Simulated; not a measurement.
Results of a calculation; reference values are marked as such.
Lr+, 102 electrons, occupied as [Rn] 5f14 7s2. Code: a radial shooting solver on a logarithmic mesh with Libxc functionals. Model: non-relativistic Kohn-Sham, PBE, spin-polarised, spherical densities, point nucleus; relativity is left out, which matters for an element this heavy.

Normalised radial functions P(r) = r R(r), r in bohr:

r	6s	7s
0.002062	0.0658	0.0225
0.002862	0.0835	0.0286
0.003941	0.1015	0.0347
0.005428	0.1165	0.0399
0.007474	0.1222	0.0418
0.01029	0.1087	0.0372
0.01418	0.0649	0.0222
0.01952	-0.0148	-0.0051
0.02688	-0.1166	-0.0399
0.03702	-0.1911	-0.0654
0.05098	-0.1593	-0.0545
0.07021	0.0210	0.0073
0.09746	0.2411	0.0826
0.1342	0.2144	0.0730
0.1848	-0.1411	-0.0490
0.2545	-0.3768	-0.1284
0.3505	-0.0064	0.0014
0.4827	0.5139	0.1758
0.6648	0.2693	0.0749
0.9155	-0.5614	-0.2100
1.261	-1.0074	-0.2748
1.736	-0.7751	0.0191
2.41	-0.3221	0.4269
3.319	-0.0746	0.6062
4.571	-0.0084	0.4709
6.295	-0.0004	0.2070
8.669	0.0000	0.0474
11.94	0.0000	0.0047

6s: eigenvalue -53.471 eV, 5 radial nodes at r = 0.0186, 0.0682, 0.166, 0.352, 0.742 bohr, <r> = 1.44 bohr, 90 % of the charge inside 2.04 bohr. 7s: eigenvalue -9.639 eV, 6 radial nodes at r = 0.0186, 0.0682, 0.165, 0.350, 0.725, 1.71 bohr, <r> = 3.77 bohr, 90 % of the charge inside 5.40 bohr.

Time and hardware: the run behind this took 0.49 s of wall time on one thread (processor not recorded).
